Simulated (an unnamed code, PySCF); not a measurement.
Reaction R1 → P1, each structure at its B3LYP-D3(BJ)/def2-TZVP stationary point, reached from a drawn start; harmonic modes at that level show minima.
R1, ClGe2H7O (SMILES Cl.[GeH3][O][GeH3]) (charge 0, multiplicity 1, Z-matrix in Å and degrees):
```
O
Ge 1 1.8006
Ge 1 1.8006 2 127.94
H 2 1.5305 1 104.81 3 179.91
H 3 1.5305 1 104.82 2 -179.96
H 3 1.5387 5 112.51 1 117.04
H 2 1.5387 4 112.51 1 -117.03
H 3 1.5387 5 112.52 6 125.93
H 2 1.5387 4 112.52 7 -125.94
H 1 1.7141 2 116.03 4 -0.28
Cl 10 1.3172 5 117.20 3 -179.83
```
P1, ClGe2H7O (SMILES [Cl][GeH3].[OH][GeH3]) (charge 0, multiplicity 1):
```json
[
 {"atom": "Ge", "x (Å)": "-1.0660", "y (Å)": "-1.6291", "z (Å)": "1.0346"},
 {"atom": "H", "x (Å)": "-1.5012", "y (Å)": "-3.0515", "z (Å)": "1.4117"},
 {"atom": "H", "x (Å)": "-1.1345", "y (Å)": "-1.3961", "z (Å)": "-0.4751"},
 {"atom": "H", "x (Å)": "-1.7998", "y (Å)": "-0.5647", "z (Å)": "1.8489"},
 {"atom": "Cl", "x (Å)": "1.0517", "y (Å)": "-1.5167", "z (Å)": "1.5976"},
 {"atom": "Ge", "x (Å)": "0.7819", "y (Å)": "1.4541", "z (Å)": "-1.3354"},
 {"atom": "H", "x (Å)": "-0.2510", "y (Å)": "2.2999", "z (Å)": "-2.0888"},
 {"atom": "H", "x (Å)": "0.8772", "y (Å)": "0.0319", "z (Å)": "-1.9223"},
 {"atom": "H", "x (Å)": "2.1708", "y (Å)": "2.1210", "z (Å)": "-1.3349"},
 {"atom": "O", "x (Å)": "0.1417", "y (Å)": "1.3738", "z (Å)": "0.3402"},
 {"atom": "H", "x (Å)": "0.7291", "y (Å)": "0.8774", "z (Å)": "0.9236"}
]
```

P less R. No zero-point or thermal terms; no spin–orbit coupling. One arrangement of each flexible species, with no search for the lowest. No counterpoise correction.

Codes used: unnamed code (Gaussian basis) for Hartree–Fock, density functionals and correlated methods; PySCF for the D3/D4 terms. Each number belongs to the level named beside it.

### Question
Estimate the reaction energy that PBE0-D4/def2-TZVPPD returns for this input.

### Answer
-33 kJ/mol

### Question
Give the reaction energy at the level r2SCAN-D4/def2-TZVPPD.

### Answer
-29 kJ/mol

### Question
Give the reaction energy at the level revPBE-D4/def2-TZVPPD.

### Answer
-31 kJ/mol

The unnamed code is an electronic-structure program.
